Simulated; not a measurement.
Reaction (hydrogenolysis of the Al–Sn bond): `C=C[O][AlH][SnH3]` + H₂ → `C=C[O][AlH2]` + `[SnH4]`

Isolated molecules relaxed with PBE0-D4/def2-TZVP; ΔE leaves out vibrations. CBS: MP2 limit from def2 TZ/QZ plus the TZ coupled-cluster correction, frozen cores. This one scheme is used for every species. DFT in def2-TZVPP. Elements past krypton have def2 core potentials. For Sn outer-core shells are correlated without core-valence functions, which leaves a few kJ/mol of doubt a bond. One conformer a species, not always the lowest.

| level | ΔE (kcal/mol) | difference from CCSD(T)/CBS |
| --- | --- | --- |
| PBE-D4 | 8.2 | 0.6 |
| r2SCAN-D4 | 6.9 | -0.7 |
| ωB97X-V | 4.6 | -3.0 |
| ωB97M-V | 4.8 | -2.8 |
| r2SCAN | 6.5 | -1.1 |
| MP2/def2-TZVPP | 6.7 | -0.9 |
| SCS-MP2/def2-TZVPP | 4.7 | -2.9 |
| MP2/def2-QZVPP | 7.9 | 0.3 |
| SCS-MP2/def2-QZVPP | 5.9 | -1.7 |
| HF/CBS(def2) | -0.6 | -8.2 |
| CCSD(T)/CBS | 7.6 | 0 |

Largest T1 diagnostic among the species: 0.014.

The D4 term adds +1.9 kcal/mol with B3LYP and +1.1 kcal/mol with PBE0; it sums over pairs of atoms, weighted by their polarisabilities, and B3LYP, whose exchange is more repulsive, gets the larger term. In def2-TZVPP, CCSD(T) changes the Hartree–Fock value by +5.9 kcal/mol (the triples alone add +1.1 kcal/mol) and MP2 changes it by +7.1 kcal/mol. From PBE to PBE0 (25 % exact exchange), in def2-TZVPP and without D4, ΔE moves by −1.0 kcal/mol.

B3LYP here is the variant with VWN-RPA as its local correlation; programs differ in this.

CCSD(T)/CBS has its own doubt, a few kJ/mol and more with outer-core shells, so smaller differences from it don't rank the levels.

Wall times of runs on species here (2 to 12 atoms): PBE-D4/def2-TZVPP single point (4 runs), 0.1 to 2.8 s each on 2 threads, plus one NVIDIA H100 GPU for one of the runs; PBE0-D4/def2-TZVP vibrational analysis (3 runs), 0.15 s to 2.1 min each on 2 threads. They ran on AMD EPYC 7R13 or Arm Neoverse V1 (where recorded). Some hosts and some GPUs were shared, so the times are rough. The program was a development build.
